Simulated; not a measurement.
Valence configurations of Ra+ (all share [Rn]). Calculated with a radial shooting solver on a logarithmic mesh with Libxc functionals: scalar-relativistic Kohn-Sham, PBEsol, spin-polarised, spherical densities, point nucleus; open shells are filled with parallel spins first (spin-orbit coupling, left out, can overturn this in heavy ions). Energies are relative to 7s1; eigenvalues in eV for spin up.

valence      E (eV)  moment (Bohr magnetons)   e(5f)   e(6d)   e(7p)   e(7s)
7s1           0.000                        1       -       -       -  -8.038
7s0.5 7p0.5   1.576                        1       -       -  -5.241  -8.349
5f1           5.533                        1  -2.366       -       -       -
7p1           3.102                        1       -       -  -5.594       -
6d1           1.651                        1       -  -5.758       -       -

NIST lists [Rn] 7s1 as the ground configuration; this level of theory agrees among the configurations tried. The energies are those of spherical high-spin densities, not of single terms.

Timing: 5 timed runs behind this took 0.32 to 0.43 s of wall time each (median 0.33 s), on one thread (processor not recorded).
